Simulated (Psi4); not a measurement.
Relaxed torsion scan: SMILES c1(occc1)-c1sccc1 (C₈H₆OS), singlet. Scanned: dihedral O3–C4–C5–S9; all other coordinates were relaxed at GFN2-xTB. Points at φ and −φ are mirror images. Heavy atoms are numbered in the order of the SMILES c1coc(-c2cccs2)c1, hydrogens after them in the order of the atoms that carry them; the mirror image has the same energies with the sign of each dihedral reversed.

PBE/def2-SVP // GFN2-xTB (Psi4); PBE-D3(BJ)/def2-SVP // GFN2-xTB (Psi4).

Energies relative to the lowest point of each profile, in kcal/mol:

| φ / ° | PBE/def2-SVP |
|---|---|
| -160 | 0.4 |
| -120 | 3.2 |
| -100 | 4.6 |
| -40 | 1.5 |
| -20 | 0.4 |
| 0 | 0.1 |
| 40 | 1.5 |
| 60 | 3.1 |
| 80 | 4.6 |
| 100 | 4.6 |
| 160 | 0.4 |
| 180 | 0.0 |

Question: Predict the corresponding PBE-D3(BJ)/def2-SVP column.

Answer: -160: 0.4; -120: 3.3; -100: 4.8; -40: 1.5; -20: 0.5; 0: 0.1; 40: 1.5; 60: 3.2; 80: 4.7; 100: 4.8; 160: 0.4; 180: 0.0 (kcal/mol).
